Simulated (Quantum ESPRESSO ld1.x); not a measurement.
Species: Cm6+. Configuration: [Rn] 5f4. Calculated with ld1.x of Quantum ESPRESSO 7.5: scalar-relativistic Kohn-Sham, LDA (Slater exchange, Perdew-Zunger correlation), spin-polarised, spherical densities, point nucleus; open shells are filled with parallel spins first.

Radial electron density D(r) = 4 pi r^2 rho(r):

| r (bohr) | D(r) (e/bohr) | spin D(r) |
|---|---|---|
| 0.001722 | 52.78 | -0.0000686 |
| 0.001989 | 61.47 | -0.0000787 |
| 0.002315 | 71.58 | -0.0000902 |
| 0.002674 | 81.87 | -0.000101 |
| 0.003112 | 93.25 | -0.000113 |
| 0.003595 | 104.1 | -0.000123 |
| 0.004185 | 115.2 | -0.000133 |
| 0.004872 | 125.1 | -0.000141 |
| 0.005626 | 132.8 | -0.000147 |
| 0.00655 | 138.4 | -0.000152 |
| 0.007564 | 140.7 | -0.000159 |
| 0.008806 | 139.8 | -0.000172 |
| 0.01017 | 136.2 | -0.000197 |
| 0.01184 | 130.6 | -0.000248 |
| 0.01378 | 125.2 | -0.000338 |
| 0.01592 | 122.7 | -0.000473 |
| 0.01853 | 125.3 | -0.000683 |
| 0.0214 | 134.2 | -0.000954 |
| 0.02491 | 149.8 | -0.00131 |
| 0.02877 | 167.4 | -0.00168 |
| 0.0335 | 183.6 | -0.00204 |
| 0.03899 | 191.2 | -0.00210 |
| 0.04503 | 187.1 | -0.00133 |
| 0.05243 | 173.0 | 0.00188 |
| 0.06055 | 158.2 | 0.0103 |
| 0.07049 | 151.5 | 0.0313 |
| 0.0814 | 158.6 | 0.0733 |
| 0.09477 | 175.1 | 0.157 |
| 0.1103 | 185.4 | 0.299 |
| 0.1274 | 177.1 | 0.498 |
| 0.1483 | 150.5 | 0.763 |
| 0.1713 | 124.9 | 1.02 |
| 0.1994 | 116.1 | 1.21 |
| 0.2303 | 125.7 | 1.21 |
| 0.2681 | 136.0 | 0.950 |
| 0.3121 | 126.6 | 0.496 |
| 0.3605 | 99.44 | 0.0948 |
| 0.4196 | 68.77 | 0.0165 |
| 0.4846 | 51.70 | 0.504 |
| 0.5642 | 46.13 | 1.62 |
| 0.6516 | 43.43 | 2.94 |
| 0.7585 | 36.81 | 4.09 |
| 0.8831 | 27.76 | 4.57 |
| 1.02 | 20.63 | 4.27 |
| 1.187 | 15.70 | 3.37 |
| 1.371 | 12.15 | 2.30 |
| 1.596 | 8.384 | 1.28 |
| 1.843 | 4.970 | 0.608 |
| 2.146 | 2.266 | 0.217 |
| 2.498 | 0.7798 | 0.0586 |
| 2.885 | 0.2111 | 0.0125 |
| 3.359 | 0.03720 | 0.00172 |
| 3.879 | 0.004895 | 0.000182 |
| 4.516 | 0.0003622 | 0.0000114 |

D(r) has 4 maxima, at r = 0.00781, 0.0396, 0.112, 0.272 bohr, and minima at 0.0162, 0.0699, 0.196 bohr, inside which lie 1.83, 10.74, 30.23 electrons.

Time and hardware: the run behind this needed 2.3 s of wall time on one thread (processor not recorded).
